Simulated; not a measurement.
Program: an electronic-structure code.

The input (input.yaml):

```yaml
crystal:
  periodic: [false, false, false]
  atoms:
    - { symbol: O, position_ang: [-1.737901, 1.278597, -0.679689] }
    - { symbol: Al, position_ang: [-0.500792, 0.158644, -0.198321] }
    - { symbol: C, position_ang: [1.368664, -0.186903, 0.33755] }
    - { symbol: S, position_ang: [0.323607, -1.763035, -0.451114] }
    - { symbol: H, position_ang: [-2.727969, 1.07131, -0.653475] }
    - { symbol: H, position_ang: [1.439625, -0.487156, 1.326574] }
    - { symbol: H, position_ang: [2.473683, -0.103815, -0.070633] }
basis:
  gaussian: { orbitals: "6-31G*" }
hamiltonian:
  xc: revpbe
  dispersion: d4
md:
  timestep: 2.5
  n_steps: 25
  ensemble: nvt_nose_hoover
  temperature: 500.0
  initial_velocities: maxwell_boltzmann
  seed: 66003
  nose_hoover: { tau: 300.0, chain_length: 5 }
  masses: [{ species: O, mass: 0.0 }]
scf:
  lower_state_search: "off"
```

Command:

```bash
$ dft run input.yaml --threads 1 --pin off --max-ram 2048MiB --backend cpu --events-out ev --progress --plain --runs-dir out
```

Question: Does this input run?

Answer: The input was rejected before any iteration.

```
Error: invalid value for `md.masses[].mass`: must be finite and > 0; got 0 u
```

The revPBE-D4/6-31G* dynamics run behind this (7 atoms in its input) lasted 0.03 s of wall time on one thread of Arm Neoverse V2. The host was shared, so the time is rough. The program was a development build.
